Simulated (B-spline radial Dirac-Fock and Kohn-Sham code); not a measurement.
## Subshell cross sections of Am⁵⁺, photon energy 1320 eV

System: Am⁵⁺ in the configuration [Rn] 5f4.

Model: the independent-particle Dirac-Slater model, thresholds from Dirac-Fock. Program: a radial finite-basis atomic code. The asymmetry parameter β is from the dipole term alone. Kinetic energies are from the vacuum level. Open shells are spread statistically over j, without multiplet splitting.

```
subshell  electrons  binding (eV)  kinetic (eV)  σ (kb)      β
   4p3/2          4        1243.8         76.20     133  -0.06
   4d3/2          4         960.4         359.6     183   0.16
   4d5/2          6         909.8         410.2     290   0.57
   4f5/2          6         535.0         785.0     473   0.80
   4f7/2          8         521.9         798.1     607   0.83
      5s          2         444.2         875.8    12.9   1.50
   5p1/2          2         371.0         949.0    10.7   1.13
   5p3/2          4         303.1        1016.9    41.7   1.14
   5d3/2          4         192.1        1127.9    44.0   0.91
   5d5/2          6         181.7        1138.3    66.0   1.20
   5f5/2       1.71         67.62        1252.4    13.3   1.03
   5f7/2       2.29         66.26        1253.7    17.0   1.05
      6s          2         117.5        1202.5    3.21   1.55
   6p1/2          2         92.15        1227.9    2.46   1.29
   6p3/2          4         78.44        1241.6    8.43   1.24
```

Branching ratios of the spin-orbit partners (statistical value in brackets): 4d 1.58 (1.50), 4f 1.28 (1.33), 5p 3.90 (2.00), 5d 1.50 (1.50), 5f 1.27 (1.33), 6p 3.43 (2.00).

Run: 12 s of CPU time on 1 thread of Neoverse-N1 (shared host), peak memory 0.46 GiB.

Values without a named source are computed, but for edge energies of neutral atoms, which are taken from tables.
